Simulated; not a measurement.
The gradient vanishes at this geometry of Al(Me)2.

```xyz
9

Al     0.9243    -0.5356     1.0541
C      1.0720     0.0693    -1.0057
H      2.1399    -0.1505    -1.0783
H      0.8361     1.1256    -1.0813
H      0.4487    -0.5808    -1.6108
C     -1.1593    -0.0187     0.9062
H     -1.6319    -0.6647     0.1737
H     -1.2467     1.0430     0.7007
H     -1.3830    -0.2875     1.9414
```
Charge 0, spin multiplicity 4.

### Question
Minimum or saddle, according to PBE0/def2-TZVP, unrestricted as run?

### Answer
Minimum. Modes (cm⁻¹): 137, 168, 171, 195, 397, 578 (the lowest ones). At this level the state lies 347.4 kJ/mol above the end found at multiplicity 2. At this point <S²> = 3.76.
